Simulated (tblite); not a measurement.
Compound: C4H10BBrO.
Bonds: C1–C2, C2–C3, C3–O4, O4–B5, B5–C6, B5–Br7. Hydrogens: H8, H9, H10 on C1; H11, H12 on C2; H13, H14 on C3; H15, H16, H17 on C6.

Computed with GFN2-xTB (tblite), gas phase: nudged elastic band of 9 images (0 to 8), spring 0.2 eV/Å², climbing image at the end, force threshold 0.05 eV/Å. The top image wasn't refined or checked by frequencies; at this threshold it can lie a kcal/mol or more above the true saddle point of the method.

The band describes a rotation about C2–C3 (chain CH2 carbon, sp3 carbon bound to oxygen), followed by the dihedral C1–C2–C3–O4, from the optimised start (179°) to a second optimised geometry at -68°.

**Question.** How does the energy change from image to image?

**Answer.** 
| image | dihedral (°) | E (kcal/mol) | C2–C3 (Å) | C1···O4 (Å) | largest true force (eV/Å) |
| --- | --- | --- | --- | --- | --- |
| 0 | 179 | 0.00 | 1.526 | 3.75 | 0.01 |
| 1 | -168 | 0.26 | 1.528 | 3.75 | 0.04 |
| 2 | -155 | 0.90 | 1.531 | 3.71 | 0.04 |
| 3 | -140 | 1.64 | 1.535 | 3.65 | 0.05 |
| 4 | -124 | 2.03 | 1.537 | 3.56 | 0.04 |
| 5 | -109 | 1.77 | 1.536 | 3.43 | 0.04 |
| 6 | -94 | 1.01 | 1.532 | 3.28 | 0.04 |
| 7 | -76 | 0.15 | 1.528 | 3.09 | 0.04 |
| 8 | -68 | -0.50 | 1.529 | 3.02 | 0.01 |

Barriers of this band. The top is image 4 at -124°: 2.03 kcal/mol forward and 2.53 kcal/mol back; the end lies 0.50 kcal/mol below the start. The central bond is 0.011 Å longer at the top than at the start.

Other torsions move too; by image: C2–C3–O4–B5 (137, 137, 136, 136, 137, 138, 138, 136, 106°).

**Question.** What rate follows at 200 K for crossing this barrier forward?

**Answer.** Taking the electronic barrier for the free energy of activation (no zero-point or entropy terms, transmission 1), rate = (kT/h)·exp(−ΔE/kT) ≈ 3 × 10^10 s⁻¹, whose inverse is 4 × 10^-11 s. An error of 1 kcal/mol in the barrier changes this by a factor of 12, and the method and the loose band can each miss by that much or more.

**Question.** How would the two end points share their population at 200 K, from these energies alone?

**Answer.** exp(−ΔE/kT) with ΔE = 0.022 eV gives 0.28 for the higher one (start) against 1 for the lower, without vibrational, rotational or degeneracy terms. GFN2-xTB can put conformers this close in the wrong order.

What follows is the cost of the whole band run. Time: 1.8 s wall; peak memory 0.18 GiB. Hardware: one thread, AMD EPYC 9R45 (x86_64), no GPU, shared host with 96 logical CPUs at a one-minute load of 14.
